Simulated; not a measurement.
## BH8NPSi+: structure from calculated spectroscopic constants

These gas-phase data were calculated for one isomer of BH8NPSi+ at BLYP-D3(BJ)/def2-SVP (harmonic, unscaled wavenumbers; equilibrium rotational constants with average atomic masses):

| Quantity | Value |
| --- | --- |
| rotational constants | 9.566, 1.744, 1.614 GHz |
| all wavenumbers above 1500 cm⁻¹ | 3535, 3449, 2627, 2417, 2393, 2244, 2241, 2204, 1572 |

Candidates:

(1) `NB[PH2+][SiH3]`, a singlet
(2) `[SiH3]NB[PH3+]`, a singlet
(3) `BN[SiH2][PH3+]`, a singlet

Problem. Assign the data to one candidate and say why.

Solution. Candidate (1). 2 modes lie between 3250 and 3800 cm⁻¹, one for each N–H bond, while (2) has 1, (3) has 1.

The same quantities for all candidates:

|  | rotational constants (GHz) | wavenumbers above 1500 cm⁻¹ | E above the lowest, BLYP-D3(BJ)/def2-SVP (kcal/mol) |
| --- | --- | --- | --- |
| (1) | 9.566, 1.744, 1.614 | 3535, 3449, 2627, 2417, 2393, 2244, 2241, 2204, 1572 | 0.0 |
| (2) | 23.65, 1.294, 1.261 | 3436, 2624, 2438, 2438, 2405, 2247, 2227, 2208 | 3.5 |
| (3) | 7.239, 2.236, 1.897 | 3439, 2650, 2526, 2438, 2433, 2398, 2266, 2229 | 9.8 |

Harmonic stretches to hydrogen usually lie a few per cent above observed fundamentals. Each candidate is one conformer. Programs: an electronic-structure code.

Cost: 6 timed runs behind this (inputs of 12 atoms) took 14 s to 1.7 min of wall time each (median 90 s), on 2 threads of Intel Xeon Platinum 8259CL (Skylake/Cascade Lake). Launch command: `dft run input.yaml --threads 2 --pin off --max-ram 4350MiB --events-out events.jsonl --progress --plain --runs-dir runs`. The hosts were shared with other jobs. The program was a development build.
